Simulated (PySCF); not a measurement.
C4H9FSi, SMILES F[SiH]1CCCC1. Atoms are numbered in the order given.

```xyz
15

F     -0.6349     1.8910    -0.8734
Si    -0.2816     0.8798     0.3667
C      1.4384     0.1309     0.1757
C      1.1447    -1.2625    -0.4283
C     -0.1307    -1.8231     0.2315
C     -1.2373    -0.7406     0.1914
H     -0.5130     1.6637     1.6103
H      1.8969     0.0251     1.1756
H      2.1296     0.7322    -0.4345
H      1.9946    -1.9542    -0.3083
H      0.9730    -1.1608    -1.5148
H      0.0952    -2.0762     1.2829
H     -0.4539    -2.7593    -0.2521
H     -1.7316    -0.7284    -0.7963
H     -2.0251    -0.9059     0.9418
```
Charge 0, spin multiplicity 1.

Coordinates come from a B3LYP-D3(BJ)/def2-SVP optimisation. Other conformers were not sampled.

Vertical ionisation energy (IE) and electron affinity (EA) in eV. Rows of orbital energies are one-electron estimates. Where ΔSCF, EOM or ADC give a negative EA the extra electron is unbound and the value depends on the basis.

| level | IE | EA |
|---|---|---|
| −ε(HOMO), −ε(LUMO), PBE0/def2-TZVP (PySCF) | ___ | ___ |
| −ε(HOMO), −ε(LUMO), PBE/def2-TZVP (PySCF) | 6.82 | 0.24 |

**Question.** Fill in the missing entries. (Estimate from the structure and the level; the computed values follow.)

**Answer.** 
- −ε(HOMO), −ε(LUMO), PBE0/def2-TZVP (PySCF), IE: 8.12
- −ε(HOMO), −ε(LUMO), PBE0/def2-TZVP (PySCF), EA: -0.63
